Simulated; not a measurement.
Results of a calculation; reference values are marked as such.
Nd+, 59 electrons, occupied as [Xe] 4f4 6s1.

Code: a radial shooting solver on a logarithmic mesh with Libxc functionals. Model: Dirac Kohn-Sham, LDA (Slater exchange, Perdew-Wang correlation), spin-unpolarised, spherical densities, point nucleus; open shells fill j = l - 1/2 first.

Energy parts (Ry):
total: -19245.5862
kinetic: 20751.9671
electron-nucleus: -47014.5080
Hartree: 7448.9792
exchange-correlation: -432.0245

Orbitals (lengths in bohr, moments of r in powers of bohr):
orbital  occ.  eigenvalue (Ry)      <r^2>   <1/r>  small-component weight
1s1/2       2        -3184.385  0.0007609   66.01                4.95e-02
2s1/2       2        -515.2517    0.01199   15.62                1.08e-02
2p1/2       2        -487.6747   0.008757   15.61                1.09e-02
2p3/2       4        -449.4966    0.01001   14.03                1.02e-02
3s1/2       2        -112.0688    0.08115   5.657                3.35e-03
3p1/2       2        -100.2702    0.07610   5.574                3.29e-03
3p3/2       4        -92.65274    0.08349   5.177                3.10e-03
3d3/2       4        -72.03500    0.06767   5.050                2.98e-03
3d5/2       6        -70.38659    0.06975   4.950                2.92e-03
4s1/2       2        -22.59198     0.4171   2.355                1.05e-03
4p1/2       2        -18.14117     0.4434   2.250                9.77e-04
4p3/2       4        -16.47924     0.4847   2.116                9.10e-04
4d3/2       4         -9.15407     0.5725   1.895                7.56e-04
4d5/2       6         -8.86073     0.5892   1.862                7.38e-04
4f5/2       4         -0.58853      1.681   1.255                3.71e-04
4f7/2       0         -0.55875      1.754   1.238                3.64e-04
5s1/2       2         -3.41781      2.440  0.9047                2.23e-04
5p1/2       2         -2.22604      3.145  0.7925                1.74e-04
5p3/2       4         -1.99996      3.507  0.7444                1.57e-04
5d3/2       0         -0.56143      9.562  0.4581                6.01e-05
5d5/2       0         -0.54599      9.969  0.4478                5.75e-05
5f5/2       0         -0.08561      136.4  0.1134                4.33e-06
5f7/2       0         -0.08545      137.2  0.1134                4.46e-06
6s1/2       1         -0.62030      17.69  0.3176                3.22e-05
6p1/2       0         -0.41111      26.45  0.2581                2.18e-05
6p3/2       0         -0.38799      28.74  0.2472                2.04e-05
7s1/2       0         -0.19617      84.52  0.1493                9.65e-06

The highest occupied level is 4f5/2 at -8.007 eV. For comparison, the ionisation energy in NIST's Atomic Spectra Database is 10.78 eV (semi-empirical). In exact Kohn-Sham theory the highest level is minus the ionisation energy, but local and semilocal functionals leave it too shallow, through self-interaction and a potential that decays too fast; potentials with the right tail come closer. The density falls to 0.001 e/bohr^3 at r = 4.59 bohr. Summed over all electrons, <r^2> = 60.52 bohr^2, which gives a Langevin (diamagnetic) susceptibility term of -47.9 x 10^-6 cm^3/mol.

Beside tabulated values, note that spin-unpolarised runs miss the spin-polarisation part of the exchange energy of open shells.

The calculation behind this took 0.22 s on one thread (processor not recorded).
